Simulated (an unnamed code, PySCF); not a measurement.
Compounds of Si with 4 ligands, in which CH3 is traded for Cl. Quantity: Cl-Si bond dissociation enthalpy, 298 K, in kcal/mol. Each molecule is optimised on its own at B3LYP-D3(BJ)/def2-TZVP (unnamed code). Frequencies are from the unnamed code or PySCF. Valence correlation only, unless marked. UHF or UKS for open shells. No spin-orbit coupling. Non-relativistic. CBS(X,Y): correlation extrapolated as X^-3; Hartree-Fock from the larger set. The bracket is a focal-point correction in the basis named. Rows marked 298 K are enthalpies with B3LYP-D3(BJ) harmonic zero-point and thermal terms. The first level has limits of its own.

| n(Cl) | species (SMILES) | RI-MP2/CBS(cc-pV(T+d)Z,cc-pV(Q+d)Z)+[CCSD(T)-MP2]/cc-pV(T+d)Z (unnamed code) | PBE/def2-TZVPD (unnamed code) | B3LYP-D3(BJ)/def2-TZVPD (unnamed code + dftd3) |
|---|---|---|---|---|
| 1 | C[Si](C)(C)Cl, to C[Si](C)C + Cl atom | 119.4 | 114.1 | 113.9 |
| 2 | C[Si](C)(Cl)Cl, to C[Si](C)Cl + Cl atom | ? | ? | ? |
| 3 | C[Si](Cl)(Cl)Cl, to C[Si](Cl)Cl + Cl atom | 114.3 | 107.9 | 107.2 |
| 4 | Cl[Si](Cl)(Cl)Cl, to Cl[Si](Cl)Cl + Cl atom | 111.7 | 104.5 | 103.7 |

Problem. Fit a straight line through the known rows at each level by least squares, predict the withheld row (n(Cl) = 2), and compare with the run.

Solution. 
- The known rows have mean n(Cl) = 2.66667 and Σ(n(Cl) - mean)² = 4.6667.
- RI-MP2/CBS(cc-pV(T+d)Z,cc-pV(Q+d)Z)+[CCSD(T)-MP2]/cc-pV(T+d)Z: mean 115.133, Σ(n(Cl) - mean)(y - mean) = -11.967, slope -2.564 kcal/mol a step; the line gives 115.133 + (-2.564)×(2 - 2.66667) = 116.8; the run gives 117.0, +0.2 from the line, whose largest residual on the known rows is 0.0.
- PBE/def2-TZVPD: mean 108.833, Σ(n(Cl) - mean)(y - mean) = -14.867, slope -3.186 kcal/mol a step; the line gives 108.833 + (-3.186)×(2 - 2.66667) = 111.0; the run gives 111.2, +0.2 from the line, whose largest residual on the known rows is 0.1.
- B3LYP-D3(BJ)/def2-TZVPD: mean 108.267, Σ(n(Cl) - mean)(y - mean) = -15.833, slope -3.393 kcal/mol a step; the line gives 108.267 + (-3.393)×(2 - 2.66667) = 110.5; the run gives 110.7, +0.2 from the line, whose largest residual on the known rows is 0.1.
- PBE minus the first level along the series: -5.3, -5.8, -6.4, -7.2 kcal/mol.
